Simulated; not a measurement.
Relaxation of CH3AlO (intended: SMILES O=[CH][AlH2]; all coordinates scaled by 1.40). Method: PBE/def2-TZVP, restricted.

Input:
```yaml
crystal:
  periodic: [false, false, false]
  atoms:
    - { symbol: O, position_ang: [-2.2925, 0.2206, -1.4993] }
    - { symbol: C, position_ang: [-1.4442, -0.305, -0.1141] }
    - { symbol: Al, position_ang: [1.2428, 0.2385, 0.143] }
    - { symbol: H, position_ang: [-2.171, -1.0721, 0.9759] }
    - { symbol: H, position_ang: [2.3122, 1.3682, -1.4629] }
    - { symbol: H, position_ang: [2.3527, -0.4503, 1.9574] }
basis:
  gaussian: { orbitals: def2-TZVP }
hamiltonian:
  xc: pbe
magnetization:
  spin_polarized: false
relax:
  f_tol: 0.004
  max_steps: 150
  escape_saddle: false
```

Output:

```
[...]
the calculation of the forces begins
reference -9719.91778271 eV, -357.2003901177 hartree; 15, 15 occupied and 102, 102 virtual orbitals, 722 factors
relax step   3: F+E_penalty+E_count = -9719.91773921 eV  Δ(F+E_penalty+E_count) = -2.756e0 eV  max|allowed force component| = 5.260e0 eV/Å  Δτ_max = 0.1929 Å  (39 SCF iters, accepted)
these checks for a lower state are left out or cut short: starts, cluster_reference, orbital_swaps, neighbouring_geometries, increment
integrals: 0.03 GiB planned
722 factors; their error is unknown
mean field: 0.26 GiB planned
mean field -9720.86534904 eV, -357.2352125379 hartree, gradient 1.4e-5 eV, S^2 0.000000; 0 other end points of the search recorded, 0 dependent functions left out
the calculation of the forces begins
reference -9720.86539247 eV, -357.2352141339 hartree; 15, 15 occupied and 102, 102 virtual orbitals, 722 factors
relax step   4: F+E_penalty+E_count = -9720.86534904 eV  Δ(F+E_penalty+E_count) = -9.476e-1 eV  max|allowed force component| = 7.417e0 eV/Å  Δτ_max = 0.1995 Å  (38 SCF iters, accepted)
these checks for a lower state are left out or cut short: starts, cluster_reference, orbital_swaps, neighbouring_geometries, increment
integrals: 0.03 GiB planned
722 factors; their error is unknown
mean field: 0.27 GiB planned
mean field -9721.90044876 eV, -357.2732517511 hartree, gradient 1.1e-5 eV, S^2 0.000000; 0 other end points of the search recorded, 0 dependent functions left out
the calculation of the forces begins
reference -9721.90049196 eV, -357.2732533389 hartree; 15, 15 occupied and 102, 102 virtual orbitals, 722 factors
relax step   5: F+E_penalty+E_count = -9721.90044876 eV  Δ(F+E_penalty+E_count) = -1.035e0 eV  max|allowed force component| = 8.973e-1 eV/Å  Δτ_max = 0.1954 Å  (37 SCF iters, accepted)
these checks for a lower state are left out or cut short: starts, cluster_reference, orbital_swaps, neighbouring_geometries, increment
integrals: 0.03 GiB planned
722 factors; their error is unknown
mean field: 0.27 GiB planned
mean field evaluation 64: about -9722.3013 eV, gradient 3.4e-3 eV
mean field -9722.28931292 eV, -357.2875422454 hartree, gradient 9.1e-6 eV, S^2 0.000000; 0 other end points of the search recorded, 0 dependent functions left out
the calculation of the forces begins
reference -9722.28935461 eV, -357.2875437776 hartree; 15, 15 occupied and 102, 102 virtual orbitals, 722 factors
relax step   6: F+E_penalty+E_count = -9722.28931292 eV  Δ(F+E_penalty+E_count) = -3.889e-1 eV  max|allowed force component| = 1.178e0 eV/Å  Δτ_max = 0.1998 Å  (37 SCF iters, accepted)
these checks for a lower state are left out or cut short: starts, cluster_reference, orbital_swaps, neighbouring_geometries, increment
integrals: 0.03 GiB planned
722 factors; their error is unknown
mean field: 0.27 GiB planned
mean field -9722.36932001 eV, -357.2904824516 hartree, gradient 9.0e-6 eV, S^2 0.000000; 0 other end points of the search recorded, 0 dependent functions left out
the calculation of the forces begins
reference -9722.36936146 eV, -357.2904839752 hartree; 15, 15 occupied and 102, 102 virtual orbitals, 722 factors
relax step   7: F+E_penalty+E_count = -9722.36932001 eV  Δ(F+E_penalty+E_count) = -8.001e-2 eV  max|allowed force component| = 1.732e-1 eV/Å  Δτ_max = 0.1300 Å  (30 SCF iters, accepted)
these checks for a lower state are left out or cut short: starts, cluster_reference, orbital_swaps, neighbouring_geometries, increment
integrals: 0.03 GiB planned
722 factors; their error is unknown
mean field: 0.28 GiB planned
mean field -9722.37157306 eV, -357.2905652497 hartree, gradient 9.0e-6 eV, S^2 0.000000; 0 other end points of the search recorded, 0 dependent functions left out
the calculation of the forces begins
reference -9722.37161449 eV, -357.2905667725 hartree; 15, 15 occupied and 102, 102 virtual orbitals, 722 factors
relax step   8: F+E_penalty+E_count = -9722.37157306 eV  Δ(F+E_penalty+E_count) = -2.253e-3 eV  max|allowed force component| = 2.713e-2 eV/Å  Δτ_max = 0.0159 Å  (31 SCF iters, accepted)
these checks for a lower state are left out or cut short: starts, cluster_reference, orbital_swaps, neighbouring_geometries, increment
integrals: 0.03 GiB planned
722 factors; their error is unknown
mean field: 0.27 GiB planned
mean field -9722.37193659 eV, -357.2905786092 hartree, gradient 9.0e-6 eV, S^2 0.000000; 0 other end points of the search recorded, 0 dependent functions left out
the calculation of the forces begins
reference -9722.37197799 eV, -357.2905801308 hartree; 15, 15 occupied and 102, 102 virtual orbitals, 722 factors
relax step   9: F+E_penalty+E_count = -9722.37193659 eV  Δ(F+E_penalty+E_count) = -3.635e-4 eV  max|allowed force component| = 4.387e-2 eV/Å  Δτ_max = 0.0107 Å  (32 SCF iters, accepted)
these checks for a lower state are left out or cut short: starts, cluster_reference, orbital_swaps, neighbouring_geometries, increment
integrals: 0.03 GiB planned
722 factors; their error is unknown
mean field: 0.28 GiB planned
mean field evaluation 96: about -9722.3723 eV, gradient 9.0e-6 eV
mean field -9722.37230610 eV, -357.2905921886 hartree, gradient 9.0e-6 eV, S^2 0.000000; 0 other end points of the search recorded, 0 dependent functions left out
the calculation of the forces begins
reference -9722.37234747 eV, -357.2905937090 hartree; 15, 15 occupied and 102, 102 virtual orbitals, 722 factors
relax step  10: F+E_penalty+E_count = -9722.37230610 eV  Δ(F+E_penalty+E_count) = -3.695e-4 eV  max|allowed force component| = 2.375e-2 eV/Å  Δτ_max = 0.0100 Å  (31 SCF iters, accepted)
these checks for a lower state are left out or cut short: starts, cluster_reference, orbital_swaps, neighbouring_geometries, increment
integrals: 0.03 GiB planned
722 factors; their error is unknown
mean field: 0.28 GiB planned
mean field -9722.37254107 eV, -357.2906008234 hartree, gradient 9.0e-6 eV, S^2 0.000000; 0 other end points of the search recorded, 0 dependent functions left out
the calculation of the forces begins
reference -9722.37258241 eV, -357.2906023428 hartree; 15, 15 occupied and 102, 102 virtual orbitals, 722 factors
relax step  11: F+E_penalty+E_count = -9722.37254107 eV  Δ(F+E_penalty+E_count) = -2.350e-4 eV  max|allowed force component| = 1.658e-2 eV/Å  Δτ_max = 0.0132 Å  (31 SCF iters, accepted)
these checks for a lower state are left out or cut short: starts, cluster_reference, orbital_swaps, neighbouring_geometries, increment
integrals: 0.03 GiB planned
722 factors; their error is unknown
mean field: 0.28 GiB planned
mean field -9722.37255758 eV, -357.2906014302 hartree, gradient 9.1e-6 eV, S^2 0.000000; 0 other end points of the search recorded, 0 dependent functions left out
the calculation of the forces begins
reference -9722.37259892 eV, -357.2906029494 hartree; 15, 15 occupied and 102, 102 virtual orbitals, 722 factors
relax step  12: F+E_penalty+E_count = -9722.37255758 eV  Δ(F+E_penalty+E_count) = -1.651e-5 eV  max|allowed force component| = 4.632e-3 eV/Å  Δτ_max = 0.0035 Å  (32 SCF iters, accepted)
these checks for a lower state are left out or cut short: starts, cluster_reference, orbital_swaps, neighbouring_geometries, increment
integrals: 0.03 GiB planned
722 factors; their error is unknown
mean field: 0.28 GiB planned
mean field -9722.37255902 eV, -357.2906014832 hartree, gradient 9.1e-6 eV, S^2 0.000000; 0 other end points of the search recorded, 0 dependent functions left out
the calculation of the forces begins
reference -9722.37260036 eV, -357.2906030025 hartree; 15, 15 occupied and 102, 102 virtual orbitals, 722 factors
relax step  13: F+E_penalty+E_count = -9722.37255902 eV  Δ(F+E_penalty+E_count) = -1.444e-6 eV  max|allowed force component| = 2.991e-3 eV/Å  Δτ_max = 0.0015 Å  (32 SCF iters, accepted)
integrals: 0.03 GiB planned
722 factors; their error is unknown
mean field: 0.28 GiB planned
mean field evaluation 128: about -9719.5687 eV, gradient 3.6e1 eV
mean field -9722.37255902 eV, -357.2906014832 hartree, gradient 9.1e-6 eV, S^2 0.000000; 1 other end points of the search recorded, 0 dependent functions left out
the calculation of the forces begins
reference -9722.37260036 eV, -357.2906030025 hartree; 15, 15 occupied and 102, 102 virtual orbitals, 722 factors
Total energy: -9722.37260036 eV, -357.2906030025 hartree
Atom 0 at    -1.634800     0.158667    -1.087804 Å, force     0.001290    -0.001081     0.001983 eV/Å
Atom 1 at    -1.051618    -0.221748    -0.081937 Å, force     0.000688     0.001366    -0.002368 eV/Å
Atom 2 at     0.948096     0.177136     0.119848 Å, force    -0.002991    -0.000145    -0.001259 eV/Å
Atom 3 at    -1.649351    -0.783548     0.697880 Å, force     0.000234     0.000401     0.000142 eV/Å
Atom 4 at     1.640214     0.989017    -1.062203 Å, force    -0.000370    -0.000172     0.000736 eV/Å
Atom 5 at     1.747459    -0.319624     1.414216 Å, force     0.001149    -0.000369     0.000765 eV/Å
Dipole moment:     0.202727    -0.116608     0.320769 e Å
```

Vibrations at the relaxed geometry, end of the output:

```
the calculation of the forces begins
reference -9722.37257291 eV, -357.2906019938 hartree; 15, 15 occupied and 102, 102 virtual orbitals, 722 factors
WARN: phonons: modes at or below zero, which the zero-point energy, F, S and C_V leave out: 1, the lowest at -76.06 cm⁻¹ …
Total energy: -9722.37260086 eV, -357.2906030206 hartree
Atom 0 at    -1.634800     0.158667    -1.087804 Å, force     0.001296    -0.001080     0.001984 eV/Å
Atom 1 at    -1.051618    -0.221748    -0.081937 Å, force     0.000680     0.001360    -0.002363 eV/Å
Atom 2 at     0.948096     0.177137     0.119848 Å, force    -0.002993    -0.000140    -0.001265 eV/Å
Atom 3 at    -1.649351    -0.783548     0.697880 Å, force     0.000234     0.000402     0.000143 eV/Å
Atom 4 at     1.640214     0.989017    -1.062203 Å, force    -0.000366    -0.000171     0.000735 eV/Å
Atom 5 at     1.747459    -0.319624     1.414216 Å, force     0.001149    -0.000371     0.000767 eV/Å
Dipole moment:     0.202727    -0.116608     0.320769 e Å
Vibrations: -76.06 198.88 439.99 471.12 611.99 746.00 766.13 1337.08 1647.22 1852.96 1894.02 2649.85 cm⁻¹, zero-point energy 0.782045 eV
```

Outcome: the intended bonds are there; first-order saddle, 76i cm⁻¹. The multiplicity was held at 1; other spin states were not compared, and one may lie lower. The symmetry of the start probably held the run here. Following the imaginary mode down leads 7.21 kcal/mol lower, to a minimum (formed O–Al (bonds: 1 Al–C, 2 Al–H, 1 Al–O, 1 C–H, 1 C–O); Cs). Another start of this set ends 4.93 kcal/mol lower than that end ([CH2]1[O][AlH]1; Cs). Bonds are judged by distance (1.2 times the sum of covalent radii, 1.32 for bridging hydrogen, 1.5 where pieces are held stiffly; atoms across a flat four-ring of two O, N, S or halogen bridges, and doubly bridged s-block atoms, are not joined).
